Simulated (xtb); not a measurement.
xtb input:

```bash
xtb mol.xyz --gfn 2 --sp --chrg 0 --uhf 2
```
mol.xyz:
```
3

Li    -1.09905452    -0.98031635    -0.42148302
O      0.35055651     0.32100927     0.03179574
H      0.49271153     0.37287484     1.01008312
```

Which total energy does the run end on?

-4.61798 Eh (GFN2-xTB).
